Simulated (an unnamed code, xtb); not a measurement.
**Ligand exchange: CHBrClF + HCl → CHCl2F + HBr**

Species: CHBrClF (bromochlorofluoromethane) `FC(Cl)Br`, singlet; HCl (hydrogen chloride), singlet; CHCl2F (dichlorofluoromethane) `FC(Cl)Cl`, singlet; HBr (hydrogen bromide), singlet. The partners trade Br for Cl: C–Br and H–Cl bonds give way to C–Cl and H–Br.

Shapes, held fixed at every level: PBE0-D4/def2-TZVP. Programs: unnamed code, xtb 6.7.1. The zero-point and thermal change to 298 K, harmonic and unscaled (PBE0-D4/def2-TZVP), is -0.9 kJ/mol.

**What was measured.** Tabulated heats of formation (Active Thermochemical Tables): CHBrClF -231.8; HCl -92.2; CHCl2F -284.5; HBr -35.9 kJ/mol, which give ΔH(298 K) = +3.6 kJ/mol.

```
              level                    kind  ΔH (kJ/mol)  computed − measured core time (all species)
           GFN1-xTB          semi-empirical        -11.3                -15.0                       –
   SPW92/def2-TZVPP                     LDA         -2.9                 -6.5                   5.4 s
B3LYP-D4/def2-TZVPP           global hybrid         +0.5                 -3.1                    14 s
 wB97M-V/def2-TZVPP  range-separated hybrid         -1.7                 -5.3                    34 s
 wB97X-V/def2-TZVPP  range-separated hybrid         -2.1                 -5.7                    26 s
       MP2/def2-SVP     perturbation theory         -7.1                -10.8                       –
   CCSD(T)/def2-SVP   coupled cluster or CI         -8.8                -12.5                    10 s
    CCSD/def2-TZVPP   coupled cluster or CI         +1.0                 -2.7                       –
 CCSD(T)/def2-TZVPP   coupled cluster or CI         +1.5                 -2.1                 2.1 min
```

Nearest: CCSD(T)/def2-TZVPP (-2.1); farthest: GFN1-xTB (-15.0). 6 of 9 levels lie within 10 kJ/mol. Relativity is left out for Br unless named. Correlated rows may include outer-core shells of Br, which these sets cover unevenly. Core time is wall time times threads, on shared x86 and Arm servers, and rough.

Timing, on various AMD EPYC, Arm Neoverse and Intel Xeon processors (where recorded): B3LYP-D4/def2-TZVPP single point in the unnamed code (4 runs, 2 to 5 atoms), 0.25 to 3.4 s each on 2 threads; wB97M-V/def2-TZVPP single point in the unnamed code (4 runs, 2 to 5 atoms), 0.8 to 8 s each on 2 threads; PBE0-D4/def2-TZVP vibrational analysis in the unnamed code (4 runs, 2 to 5 atoms), 1.5 to 66 s each on 2 threads. Each time covers all that its run computed. Some hosts were shared, so the times are rough. The unnamed code was a development build.
